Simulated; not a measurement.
Problem. The mean radii <r> (bohr) of the occupied orbitals of an atom or ion are listed with their occupations. All-electron calculation, scalar-relativistic Kohn-Sham, PBE, spin-polarised, spherical densities, finite nucleus; Fermi nuclear charge, rms radius of each element as measured or else 0.836 A^(1/3) + 0.57 fm. Program: a radial shooting solver on a logarithmic mesh with Libxc functionals.

| orbital | occ. | <r> |
|---|---|---|
| 1s up | 1 | 0.01457 |
| 1s down | 1 | 0.01457 |
| 2s up | 1 | 0.06121 |
| 2s down | 1 | 0.06121 |
| 2p up | 3 | 0.05640 |
| 2p down | 3 | 0.05640 |
| 3s up | 1 | 0.1579 |
| 3s down | 1 | 0.1579 |
| 3p up | 3 | 0.1611 |
| 3p down | 3 | 0.1611 |
| 3d up | 5 | 0.1463 |
| 3d down | 5 | 0.1463 |
| 4s up | 1 | 0.3438 |
| 4s down | 1 | 0.3438 |
| 4p up | 3 | 0.3685 |
| 4p down | 3 | 0.3685 |
| 4d up | 5 | 0.3839 |
| 4d down | 5 | 0.3839 |
| 4f up | 7 | 0.3868 |
| 4f down | 7 | 0.3867 |
| 5s up | 1 | 0.7276 |
| 5s down | 1 | 0.7272 |
| 5p up | 3 | 0.8159 |
| 5p down | 3 | 0.8156 |
| 5d up | 5 | 0.9585 |
| 5d down | 4 | 0.9592 |
| 6s up | 1 | 1.487 |
| 6s down | 1 | 1.490 |

Name the element and its charge. Open shells, if any, are filled with parallel spins first.

Solution. Z = 88, radium, charge +9: Ra9+ in [Xe] 4f14 5d9 6s2. The 1s radius gives Z: for a bare nucleus <r> = (2 gamma + 1)/(2Z) with gamma = sqrt(1 - (Z/c)^2), 0.01439 bohr for Z = 88, and screening makes it slightly larger (0.01457 here). The occupations add up to 79, and the charge is Z minus that.

The run behind this needed 0.37 s (wall time) on one thread (processor not recorded).
